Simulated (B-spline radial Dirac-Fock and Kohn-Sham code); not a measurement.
Run log: At

ΔSCF core binding energies without Breit or QED terms, calculated with an atomic code on a B-spline grid.

Input (task.json):

```json
{"items": [{"Z": 85, "q": 0, "cfg": [[1, 0, 2], [2, 0, 2], [2, 1, 6], [3, 0, 2], [3, 1, 6], [3, 2, 10], [4, 0, 2], [4, 1, 6], [4, 2, 10], [4, 3, 14], [5, 0, 2], [5, 1, 6], [5, 2, 10], [6, 0, 2], [6, 1, 5]], "A": 210, "rrms": 5.5391, "do": "settings", "holes": ["K", "L3", "M5"],
  "settings": [{"rel": "dirac", "method": "hf", "nuc": "fermi", "radius_factor": 1.0, "rmax": 25.0, "h": 0.3, "order": 8, "points": 10, "c_factor": 1.0, "maxit": 60, "damp": 0.5, "ndamp": 3, "tol": 1e-08}]}]}
```

Command: `python xray2_run.py task.json out`

Ground-state iterations:

```
iter   energy (Ha)        error
   1   -22908.57855400  2.46e+00
   2   -22909.39132106  1.85e-01
   3   -22909.73272721  4.17e-02
   4   -22909.73695991  1.82e-02
   5   -22909.73753535  1.86e-03
   6   -22909.73758353  9.81e-04
   7   -22909.73759476  2.40e-04
   8   -22909.73759614  3.68e-05
   9   -22909.73759619  6.41e-06
  10   -22909.73759620  1.01e-06
  11   -22909.73759620  1.11e-07
```

The ground state converged in 11 iterations, with total energy -22909.73760 Ha, virial ratio 1.84858 and highest orbital energy -9.33 eV. ΔSCF binding energies: K (1s) 96285.3 eV, L3 (2p3/2) 14258.6 eV, M5 (3d5/2) 2793.4 eV.
